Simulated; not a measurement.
Results of a calculation; reference values are marked as such.
Es IV, 96 electrons, occupied as [Hg] 5f10 6p5.5 7p0.5 (fractional occupations, a model configuration). Code: a radial shooting solver on a logarithmic mesh with Libxc functionals. Model: non-relativistic Kohn-Sham, TPSS, spin-polarised, spherical densities, point nucleus; open shells are filled with parallel spins first (spin-orbit coupling, left out, can overturn this in heavy ions); meta-GGA in the generalised Kohn-Sham scheme; relativity is left out, which matters for an element this heavy.

Local quantities along the radius. ELF = 1/(1 + alpha^2) is the electron localisation function; alpha = (tau - tau_W)/tau_unif compares the Pauli kinetic energy density with that of the uniform gas (summed over spins); 4 pi r^2 rho is in e/bohr; r v_xc is r times the local exchange-correlation potential of spin up (hartree bohr, multiplicative part alone).

r (bohr)     ELF    alpha  4 pi r^2 rho   r v_xc
0.0006981  0.999  0.02458         3.745  -0.2073
0.0008192  0.999  0.02538         5.035  -0.2144
0.0009613  0.999  0.02636         6.742  -0.2225
0.001128   0.999  0.02755         8.983  -0.2319
0.001324   0.999  0.02903         11.90  -0.2427
0.001554   0.999  0.03087         15.66  -0.2549
0.001823   0.999  0.03317         20.45  -0.2689
0.002139   0.999  0.03610         26.45  -0.2846
0.002511   0.998  0.03988         33.85  -0.3023
0.002946   0.998  0.04482         42.78  -0.3220
0.003458   0.997  0.05142         53.26  -0.3438
0.004057   0.996  0.06041         65.19  -0.3678
0.004761   0.995  0.07296         78.20  -0.3937
0.005588   0.992  0.09097         91.67  -0.4215
0.006557   0.986   0.1176         104.6  -0.4509
0.007695   0.976   0.1584         115.9  -0.4813
0.00903    0.953   0.2225         124.2  -0.5118
0.0106     0.904   0.3256         128.5  -0.5398
0.01244    0.806   0.4910         128.5  -0.5604
0.01459    0.645   0.7425         125.4  -0.5645
0.01713    0.468    1.067         121.5  -0.5466
0.0201     0.356    1.346         120.3  -0.5346
0.02358    0.342    1.388         125.4  -0.5826
0.02768    0.422    1.171         138.5  -0.6694
0.03248    0.558   0.8895         157.3  -0.7720
0.03811    0.670   0.7024         175.7  -0.8824
0.04473    0.704   0.6480         186.1  -0.9467
0.05249    0.650   0.7345         183.9  -0.9416
0.06159    0.518   0.9656         172.5  -0.9143
0.07228    0.402    1.219         162.5  -0.9262
0.08415    0.406    1.208         163.7   -1.008
0.09875    0.528   0.9455         175.8   -1.135
0.1159     0.648   0.7375         184.7   -1.275
0.136      0.649   0.7361         175.2   -1.304
0.1596     0.497    1.005         149.4   -1.202
0.1873     0.348    1.369         128.7   -1.183
0.2198     0.416    1.185         129.4   -1.314
0.2579     0.621   0.7805         140.3   -1.499
0.3026     0.721   0.6224         134.4   -1.655
0.3552     0.643   0.7456         102.9   -1.472
0.4168     0.367    1.313         66.85   -1.226
0.4891     0.251    1.728         49.27   -1.197
0.574      0.486    1.029         49.35   -1.390
0.6735     0.689   0.6719         50.10   -1.585
0.7904     0.660   0.7171         42.08   -1.558
0.9276     0.502   0.9967         29.83   -1.414
1.089      0.373    1.297         20.24   -1.320
1.277      0.399    1.228         14.63   -1.319
1.499      0.523   0.9544         10.78   -1.290
1.759      0.596   0.8241         7.162   -1.147
2.064      0.525   0.9513         3.956   -1.002
2.422      0.259    1.693         1.759  -0.7295
2.843      0.053    4.229        0.6923  -0.5865
3.336      0.032    5.517        0.3216  -0.4434
3.915      0.106    2.898        0.2062  -0.5431
4.594      0.192    2.054        0.1301  -0.4041
5.391      0.136    2.517       0.06365  -0.3764
6.327      0.049    4.411       0.02224  -0.4008
7.425      0.009    10.54      0.005089  -0.3053
8.713      0.001    35.16     0.0007110  -0.1749

On this mesh the ELF has minima near r = 0.024, 0.072, 0.19, 0.49, 1.1, 3.3 bohr, which separate the shells, and maxima near 0.045 (0.70), 0.14 (0.65), 0.30 (0.72), 0.67 (0.69), 1.8 (0.60), 4.6 (0.19).

Self-consistent cycle (total energy in hartree, residual of the potential): 1: -30533.07343, 1e+01; 2: -30544.12380, 6e+00; 3: -30546.63889, 1e+00; 4: -30546.62021, 7e-01; 5: -30546.68994, 1e-02; 6: -30546.69001, 5e-03; 7: -30546.69002, 7e-04; 8: -30546.69002, 1e-04; 9: -30546.69002, 4e-05; 10: -30546.69002, 1e-05; 11: -30546.69002, 3e-06.

Time and hardware: the run behind this needed 0.26 s on one thread of Arm Neoverse V2. The host was shared with other jobs, which can slow a run.
